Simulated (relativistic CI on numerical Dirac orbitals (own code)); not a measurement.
## Sensitivity of the levels of Fm LXXIX to α and to the nuclear radius

Computed by Dirac-Coulomb-Breit CI, orbitals from a KLI potential per configuration, derivatives by finite differences, unscaled Slater integrals, QED left out (own radial code, finite nucleus).

Configuration list (outside the closed core [Ne] 3s2): 3p⁶3d⁴, 3p⁵3d⁵, 3p⁴3d⁶, 3p⁶3d³4p, 3p⁶3d²4s², 3p⁶3d²4s4p. Levels of other configurations are missing.

With x = (α/α₀)² − 1 an excitation energy changes as ω = ω₀ + qx; K = 2q/ω₀ is the relative enhancement. Terms are leading LS components, so labels can repeat. The field-shift factor is F = δν/δ⟨r²⟩ for the transition from the lowest level.

Lowest level 3p⁶3d⁴ ³P0.

```tsv
Level	ω₀ (cm⁻¹)	q (cm⁻¹)	K	F (GHz/fm²)
3p⁶3d⁴ ⁵D1	2300267	2.496e+06	2.17	286
3p⁶3d⁴ ¹G4	2423139	2.455e+06	2.03	288
3p⁶3d⁴ ¹D2	2492631	2.491e+06	2	291
3p⁶3d⁴ ³F3	2527154	2.487e+06	1.97	292
3p⁶3d⁴ ⁵D2	4691692	4.985e+06	2.12	574
3p⁶3d⁴ ⁵D0	4706747	5.002e+06	2.13	577
3p⁶3d⁴ ³H4	4724165	4.965e+06	2.1	575
3p⁶3d⁴ ⁵D3	4760069	4.984e+06	2.09	577
3p⁶3d⁴ ³H5	4776276	4.94e+06	2.07	576
3p⁶3d⁴ ¹I6	4797600	4.914e+06	2.05	576
3p⁶3d⁴ ³D1	4877693	4.996e+06	2.05	581
3p⁶3d⁴ ³F3	4885226	4.964e+06	2.03	579
3p⁶3d⁴ ³G4	4892882	4.952e+06	2.02	579
```

At this charge energies of transitions that change n are usually good to better than 1 %, and those within a shell (Δn = 0) to a few per cent.
